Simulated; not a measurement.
Calculated with an electronic-structure code (gas phase, PBE0-D4/def2-TZVP geometries, no zero-point term in ΔE). CCSD(T)/CBS adds triple-zeta CCSD(T) − MP2 to the extrapolated MP2 energy (def2 sets, frozen cores). This one scheme is used for every species. Functionals use def2-TZVPP. HSE06 is defined as in plane-wave codes. Each species was taken in one conformer, which may not be the lowest.

Reaction (ligand exchange at the Si–C bond): `N#C[Si](F)(F)Cl` + NH₃ → `N[Si](F)(F)Cl` + `C#N`

| level | ΔE (kJ/mol) | difference from CCSD(T)/CBS |
| --- | --- | --- |
| PBE0-D4 | -48.9 | 0.8 |
| HSE06-D4 | -48.6 | 1.1 |
| BHLYP-D4 | -55.2 | -5.5 |
| CAM-B3LYP-D4 | -54.4 | -4.7 |
| ωB97X-V | -51.8 | -2.1 |
| ωB97M-V | -52.0 | -2.3 |
| PBE-QIDH | -51.0 | -1.3 |
| LC-ωPBE | -55.0 | -5.3 |
| CCSD/def2-SVP | -50.1 | -0.4 |
| CCSD/def2-TZVPP | -50.3 | -0.6 |
| CCSD(T)/def2-TZVPP | -47.6 | 2.1 |
| HF/def2-QZVPP | -59.5 | -9.8 |
| MP2/def2-QZVPP | -47.8 | 1.9 |
| HF/CBS(def2) | -59.5 | -9.8 |
| MP2/CBS(def2) | -48.8 | 0.9 |
| CCSD/CBS(def2) | -52.4 | -2.7 |
| CCSD(T)/CBS | -49.7 | 0 |

Largest T1 diagnostic among the species: 0.014.

In def2-TZVPP, CCSD(T) changes the Hartree–Fock value by +11.9 kJ/mol (the triples alone add +2.7 kJ/mol) and MP2 changes it by +12.9 kJ/mol. From BLYP to BHLYP (50 % exact exchange), in def2-TZVPP and without D4, ΔE moves by −12.2 kJ/mol. Leaving LDA and LC-ωPBE aside and taking each functional with its dispersion term where it has one, the values, not all of them listed here, spread over 13.2 kJ/mol, from BHLYP-D4 to revPBE-D4. LDA lies −10.6 kJ/mol from PBE without D4.

CCSD(T)/CBS has its own doubt, a few kJ/mol and more with outer-core shells, so smaller differences from it don't rank the levels.

Wall times of runs on species here (3 to 7 atoms): CCSD(T)/def2-SVP single point (4 runs), 0.25 to 12 s each on 2 to 4 threads; BHLYP-D4/def2-TZVPP single point (4 runs), 0.35 to 74 s each on 2 to 4 threads; PBE0-D4/def2-TZVP vibrational analysis (3 runs), 3.6 to 39 s each on 2 to 4 threads; LC-wPBE/def2-TZVPP single point (2 runs), 0.75 to 53 s each on 2 threads. They ran on AMD EPYC 7R13 or Arm Neoverse V2 (where recorded). Some hosts were shared, and the program was a development build.
